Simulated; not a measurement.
Q: These are the eigenvalues of the occupied orbitals of an atom or ion with whole-number occupations (Ry). Method: scalar-relativistic Kohn-Sham, PBEsol, spin-polarised, spherical densities, point nucleus; computed with a radial shooting solver on a logarithmic mesh with Libxc functionals.

orbital  eigenvalue
1s down   -8087.556
1s up     -8087.556
2s up     -1500.226
2s down   -1500.225
2p up     -1255.062
2p down   -1255.061
3s up     -376.4383
3s down   -376.4331
3p up     -308.0275
3p down   -308.0221
3d up     -246.8164
3d down   -246.8118
4s up     -95.07417
4s down   -95.06988
4p up     -72.71799
4p down   -72.71424
4d up     -49.58958
4d down   -49.58545
4f up     -24.81925
4f down   -24.81335
5s up     -21.43658
5s down   -21.41644
5p up     -14.63023
5p down   -14.60379
5d up      -7.33047
5d down    -7.29583
6s up      -4.14222
6s down    -4.08620
6p up      -2.52752
6p down    -2.46185
6d up      -1.03994
5f up      -1.03416

Which element is it, and in what charge state? The configuration may be excited. Open shells, if any, are filled with parallel spins first.

A: Z = 90, thorium, charge +2: Th2+ in [Rn] 5f1 6d1. The list shows which subshells hold electrons but not how many an open one holds; the 1s level, -4043.8 hartree, gives Z - s = 89.9 by -(Z - s)^2/2, which with screening and relativity narrows Z to a few neighbours, and the depths of the outer levels then fix element, charge and occupations together.

The run behind this took 0.4 s of wall time on one thread (processor not recorded).
